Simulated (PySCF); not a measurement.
Bonding in `CS[BH-]1[PH2+][BH2-][PH2+]1`

CH10B2P2S.
Atom-mapped SMILES: `[CH3:1][S:2][BH-:3]1[PH2+:4][BH2-:5][PH2+:6]1` (hydrogens: H7, H8, H9 on C1; H10 on B3; H11, H12 on P4; H13, H14 on B5; H15, H16 on P6)

Structure used (PBE0-D3(BJ)/def2-SVP), in Å, numbered top down from 1:
```
atom  x, y, z in Å
C1     2.9851    0.3562   -0.5070
S2     1.4660    0.4540   -1.4934
B3     0.2483   -0.3115   -0.3199
P4    -1.5324   -0.7491   -1.0403
B5    -2.3986   -0.2607    0.6615
P6    -0.7588    0.7594    1.0500
H7     2.9122    0.9652    0.4066
H8     3.8088    0.7465   -1.1205
H9     3.2069   -0.6847   -0.2300
H10    0.6127   -1.3062    0.2865
H11   -1.8893    0.0788   -2.1325
H12   -1.7284   -2.0360   -1.5974
H13   -2.3484   -1.2568    1.3603
H14   -3.4595    0.3193    0.6268
H15   -0.8365    2.1383    0.7381
H16   -0.2997    0.8028    2.3895
```

Bond orders from the PBE0/pcSseg-1 density (PySCF). The structure is a single PBE0-D3(BJ)/def2-SVP conformer in the gas phase; no vibrational or solvent corrections.

(1) How far do the computed orders between heavy atoms stray from the drawn ones?

(2) Set the Mayer orders of the bonds between heavy atoms beside their lengths.

Answers

(1) The largest departure is 0.247, at P6–B3 (drawn single, 0.753). Drawn single, order below 0.88: B3–P4 (0.836), P4–B5 (0.806), B5–P6 (0.817) and P6–B3 (0.753). The SMILES, with its formal charges, is one Lewis structure only.

(2) 
```json
{"bond": "C1–S2", "drawn as": "single", "length (Å)": "1.814", "Mayer order": "1.004"}
{"bond": "S2–B3", "drawn as": "single", "length (Å)": "1.856", "Mayer order": "1.054"}
{"bond": "B3–P4", "drawn as": "single", "length (Å)": "1.970", "Mayer order": "0.836"}
{"bond": "P4–B5", "drawn as": "single", "length (Å)": "1.971", "Mayer order": "0.806"}
{"bond": "B5–P6", "drawn as": "single", "length (Å)": "1.970", "Mayer order": "0.817"}
{"bond": "P6–B3", "drawn as": "single", "length (Å)": "2.009", "Mayer order": "0.753"}
```

Bonds between the same two heavy elements. B–P: lowest P6–B3 (0.753, 2.009 Å), highest B3–P4 (0.836, 1.970 Å).

**Question.** And the bonds to hydrogen?

**Answer.** C–H: 0.95 to 0.96 (3 bonds); B–H: 0.90 to 0.98 (3 bonds); H–P: 0.91 to 0.93 (4 bonds).

**Question.** Sum the orders of all bonds at each heavy atom with more than one neighbour and set the sums beside the valence in the SMILES.

**Answer.** C1 3.863 (drawn 4), S2 2.058 (drawn 2), B3 3.544 (drawn 4), P4 3.479 (drawn 4), B5 3.535 (drawn 4), P6 3.412 (drawn 4). Orders between atoms that aren't bonded are not in these sums.

The Mayer order sums products of elements of PS (density times overlap matrix) between the two atoms' basis functions, so it depends on the basis set.

These values come from a run that also computed NMR shieldings. Hardware: one thread of an Arm Neoverse V1 (shared host). Cost: 22 s wall.
